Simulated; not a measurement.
A set of 12 reactions (substitution), with CCSD(T)/CBS values in kJ/mol:

```csv
reaction,ΔE
`NCOC=[Se]` + `CCO` → `CCOCN` + `OC=[Se]`,22.6
`C#CCCS` + `COC(=O)O` → `C#CCOC(=O)OC` + CH₃SH,59.3
`BN(C)[SiH2]F` + `[OH][Sn]([OH])([F])[Cl]` → `C[O][Sn]([OH])([F])[Cl]` + `BN[SiH2]F`,23.3
`[BH2][Sb]([CH3])[CH3]` + HCl → `CCl` + `[BH2][SbH][CH3]`,47.5
`FC1NCO1` + NH₃ → `NC1NCO1` + H–F,2.5
`CC(Cl)=C=O` + NH₃ → `CC(N)=C=O` + HCl,2.3
`S=COCS` + `OC=S` → `S=COC=S` + `OCS`,32.7
`CC(=O)O[SiH3]` + `C[O][Al]([OH])[F]` → `C[O][Al]([F])[O]C` + `O=CO[SiH3]`,99.5
`CCCCC(C)CC` + `O[SiH2]O[SiH](O)O` → `CO[SiH](O)O[SiH2]O` + `CCCCC(C)C`,52.1
`NC1C[SiH2][SiH2]1` + H–F → `FC1C[SiH2][SiH2]1` + NH₃,20.5
`C[S][Ge][NH2]` + `FB[SeH]` → `C[Se]BF` + `[NH2][Ge][SH]`,-12.6
`OC(=S)N[SiH3]` + H₂S → `OC(=S)S` + `N[SiH3]`,55.6
```

Program: an electronic-structure code. Geometries: PBE0-D4/def2-TZVP. ΔE: electronic, gas phase. CCSD(T)/CBS adds triple-zeta CCSD(T) − MP2 to the extrapolated MP2 energy (def2 sets, frozen cores). This one scheme is used for every species. Functionals use def2-TZVPP. B3LYP here is the variant with VWN-RPA as its local correlation; programs differ in this. Elements past krypton have def2 core potentials. For Ge, Sb, Se, Sn outer-core shells are correlated without core-valence functions, which leaves a few kJ/mol of doubt a bond. Scalar relativity is left out up to krypton. One conformer a species, not always the lowest.

Task: Give the mean, mean absolute and largest difference (level minus CCSD(T)/CBS, kJ/mol) for: PBE-D4, PBE0-D4, ωB97X-V, B2PLYP, PBE, PBE0, B3LYP, SCS-MP2/def2-TZVPP, CCSD/def2-TZVPP, CCSD(T)/def2-TZVPP, SCS-MP2/def2-QZVPP, HF/CBS(def2), MP2/CBS(def2), CCSD/CBS(def2). (An estimate is asked.)

Result: The calculation gave: 
| level | mean | mean absolute | largest |
| --- | --- | --- | --- |
| PBE-D4 | -1.6 | 4.0 | 7.7 |
| PBE0-D4 | -0.3 | 2.9 | -8.2 |
| ωB97X-V | -1.9 | 5.7 | -12.1 |
| B2PLYP | -3.2 | 4.9 | -10.5 |
| PBE | -3.1 | 5.7 | -11.5 |
| PBE0 | -1.6 | 3.8 | -11.8 |
| B3LYP | -5.8 | 8.5 | -18.7 |
| SCS-MP2/def2-TZVPP | -1.2 | 1.8 | -4.3 |
| CCSD/def2-TZVPP | -1.5 | 3.5 | 6.4 |
| CCSD(T)/def2-TZVPP | -0.9 | 2.1 | 3.6 |
| SCS-MP2/def2-QZVPP | -0.7 | 1.5 | 3.0 |
| HF/CBS(def2) | -6.0 | 12.3 | -21.1 |
| MP2/CBS(def2) | 2.8 | 4.8 | 9.7 |
| CCSD/CBS(def2) | -0.6 | 1.4 | 3.2 |

The largest T1 diagnostic in the set is 0.018, for `S=COC=S` (customary mark 0.02).

CCSD(T)/CBS is a level of theory with its own doubt, and the functionals carry their triple-zeta basis error, so these figures describe this set and don't rank the functionals.

Wall times of runs on species here (2 to 26 atoms): PBE-D4/def2-TZVPP single point (44 runs), 0.2 to 16 s each on 2 to 6 threads, plus one NVIDIA H100 GPU for 6 of the runs; wB97X-V/def2-TZVPP single point (44 runs), 0.4 to 14 s each on 2 to 6 threads, plus one NVIDIA H100 GPU for 6 of the runs; PBE0-D4/def2-TZVP relaxation (44 runs), 0.6 s to 4.3 min each on 2 to 6 threads, plus one NVIDIA H100 GPU for 7 of the runs; PBE0-D4/def2-TZVP vibrational analysis (29 runs), 1.2 s to 4 min each on 2 to 4 threads. They ran on various AMD EPYC, Arm Neoverse and Intel Xeon processors (where recorded). Some hosts and some GPUs were shared, and the program was a development build.
